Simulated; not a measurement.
Values are calculated unless marked as measured or tabulated.
Th4+, 86 electrons, occupied as [Rn]. Level of theory: non-relativistic Kohn-Sham, LDA (Slater exchange, Perdew-Wang correlation), spin-unpolarised, spherical densities, point nucleus; relativity is left out, which matters for an element this heavy (a radial shooting solver on a logarithmic mesh with Libxc functionals).

Unscreened Slater integrals over Kohn-Sham orbitals (hartree).

F0(6p,6p): 0.48288
F2(6p,6p): 0.26657
F0(6p,6s): 0.50471
G1(6p,6s): 0.34846
F0(6p,5d): 0.58709
F2(6p,5d): 0.19483
G1(6p,5d): 0.053259
G3(6p,5d): 0.053014
F0(6p,5p): 0.59636
F2(6p,5p): 0.17553
G0(6p,5p): 0.030699
G2(6p,5p): 0.042566
F0(6s,6s): 0.53109
F0(6s,5d): 0.63555
G2(6s,5d): 0.075063
F0(6s,5p): 0.64700
G1(6s,5p): 0.049227
F0(5d,5d): 0.97708
F2(5d,5d): 0.51952
F4(5d,5d): 0.35407
F0(5d,5p): 1.0297
F2(5d,5p): 0.54617
G1(5d,5p): 0.69223
G3(5d,5p): 0.43743
F0(5p,5p): 1.0936
F2(5p,5p): 0.59182

The calculation behind this took 0.16 s (wall time) on one thread (processor not recorded).
